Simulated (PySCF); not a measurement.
From results back to the method.

Ni(AsH3)3(CO), CH₉As₃NiO (singlet state).
SMILES: `[O+]#[C-]->[Ni](<-[AsH3])(<-[AsH3])<-[AsH3]`

The closed-shell ground state was solved 3 times with PySCF (density fitting, gas phase), always in the pcSseg-1 (pcSseg-2 on Ni) basis (275 functions), with these functionals: B3LYP, PBE and PBE0. Isolated species at its PBE0-D3(BJ)/def2-SVP geometry, gas phase. The calculation is non-relativistic and has no spin–orbit coupling, an omission that weighs most on arsenic.

| row | total energy (Eh) | HOMO (eV) | LUMO (eV) | dipole (D) |
| --- | --- | --- | --- | --- |
| P | -8334.2382 | -5.65 | -0.39 | 2.81 |
| Q | -8332.8458 | -5.87 | -0.12 | 2.91 |
| R | -8332.7299 | -4.69 | -1.05 | 2.77 |

Question: Which functional belongs to which row?

Answer: P = B3LYP, Q = PBE0, R = PBE. By rising HOMO–LUMO gap: PBE (GGA) 3.64 eV; B3LYP (global hybrid, 20 % exact exchange) 5.26 eV; PBE0 (global hybrid, 25 % exact exchange) 5.75 eV. Total energies of different functionals aren't bounds to one another; each is stationary for its own functional.

Wall times with 15 atoms in the input: PBE0/pcSseg-1 Ni:pcSseg-2 NMR shielding, 2.3 min; B3LYP/pcSseg-1 Ni:pcSseg-2 NMR shielding, 2.8 min; PBE/pcSseg-1 Ni:pcSseg-2 NMR shielding, 3.4 min. They ran on one thread of Arm Neoverse V1. The times give a sense of scale, and aren't a controlled comparison. The hosts were shared with other jobs.
